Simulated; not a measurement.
Reactions of CH₂FI (`FCI`).

Isolated molecules relaxed with PBE0-D4/def2-TZVP; ΔE leaves out vibrations. CCSD(T)/CBS is the MP2 limit (def2-TZVPP, def2-QZVPP) plus CCSD(T) − MP2 in def2-TZVPP, frozen cores. This one scheme is used for every species, atoms too. Functionals use def2-TZVPP. B3LYP here is the variant with VWN-RPA as its local correlation; programs differ in this. No spin–orbit coupling; open shells (•) take unrestricted orbitals. Elements past krypton have def2 core potentials. For I outer-core shells are correlated without core-valence functions, so the limit isn't a true one: a few kJ/mol of doubt a bond, and 10 to 20 or more in all where bonds break to atoms. Scalar relativity is left out up to krypton. Each species was taken in one conformer, which may not be the lowest.

```tsv
reaction	B3LYP-D4 (eV)	HF/CBS(def2) (eV)	B2PLYP (eV)	ωB97X-V (eV)	CCSD(T)/CBS(def2) (eV)
`FCI` + `OBO` → `OB(O)CI` + H–F	-0.85	-0.77	-0.87	-0.85	-1.05
`FCI` + H• → `F[CH]I`• + H₂	-0.29	-0.07	-0.19	-0.14	-0.13
`FCI` + `[NH2][Zn][OH]` → `[NH2][Zn][O]CF` + HI	-0.19	-0.45	-0.20	-0.29	-0.16
`FCI` + `C[SiH2]N` → `C[SiH2]NCF` + HI	-0.21	-0.26	-0.19	-0.26	-0.17
```

Largest T1 diagnostic: 0.017, for `[NH2][Zn][OH]`.

Wall-clock times of runs on species here: PBE0-D4/def2-TZVP vibrational analysis (9 runs), 0.15 s to 2.5 min each. They ran on 2 to 4 threads of AMD EPYC 7R13 or virtual AMD Turin (where recorded), plus one NVIDIA H100 GPU for one of the runs. Some shared hosts and GPUs; development build.
